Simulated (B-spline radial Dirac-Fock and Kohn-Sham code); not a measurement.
## Am³⁺: scattering cross sections and density moments

System: Am³⁺ in the configuration 1s2 2s2 2p6 3s2 3p6 3d10 4s2 4p6 4d10 4f14 5s2 5p6 5d10 5f6 6s2 6p6.

The run's input, task.json:

```json
{"items": [{
  "Z": 95,
  "q": 3,
  "cfg": [[1, 0, 2], [2, 0, 2], [2, 1, 6], [3, 0, 2], [3, 1, 6], [3, 2, 10], [4, 0, 2], [4, 1, 6], [4, 2, 10], [4, 3, 14], [5, 0, 2], [5, 1, 6], [5, 2, 10], [5, 3, 6], [6, 0, 2], [6, 1, 6]],
  "A": 243,
  "rrms": 5.9048,
  "do": ["scatter"],
  "s": [0.0, 0.07, 0.09, 0.11, 0.14, 0.17, 0.21, 0.26, 0.33, 0.41, 0.51, 0.64, 0.8, 1.0, 1.25, 1.56, 1.95, 2.44, 3.05, 3.81, 4.76, 5.94, 7.42],
  "pz": [0, 0.1, 0.2, 0.3, 0.4, 0.5, 0.6, 0.8, 1.0, 1.2, 1.4, 1.6, 1.8, 2.0, 2.5, 3.0, 4.0, 5.0, 7.0, 10.0, 15.0, 20.0, 30.0, 40.0, 60.0, 100.0],
  "hv_scatter": [1000, 2000, 8047.8, 10000, 20000, 30000, 500000, 1000000]
}]}
```

Command: `python xray_run.py task.json out`

Calculated with a radial B-spline solver, using configuration-average Dirac-Fock orbitals.

- Sum of ⟨r⟩: 47.50 bohr
- Sum of ⟨r²⟩: 50.66 bohr²
- Sum of ⟨1/r⟩: 833.21 per bohr
- Langevin diamagnetic susceptibility: -40.1 × 10⁻⁶ cm³/mol
- Lamb shielding (α²/3)Σ⟨1/r⟩: 14790 ppm

Coherent scattering is the Thomson cross section weighted by f₀², without anomalous dispersion; incoherent scattering is Klein-Nishina weighted by S. The Lamb formula is the non-relativistic shielding expression. Electron correlation is left out.

| hν (keV) | coherent (b) | incoherent (b) | incoherent per electron (b) |
| --- | --- | --- | --- |
| 1 | 5488 | 0.8180 | 0.00889 |
| 2 | 5118 | 2.678 | 0.0291 |
| 8.0478 | 2762 | 13.28 | 0.144 |
| 10 | 2325 | 15.83 | 0.172 |
| 20 | 1148 | 24.97 | 0.271 |
| 30 | 678.3 | 29.92 | 0.325 |
| 500 | 6.102 | 25.78 | 0.280 |
| 1000 | 1.620 | 19.18 | 0.208 |

Incoherent scattering overtakes coherent scattering between 30 and 500 keV.
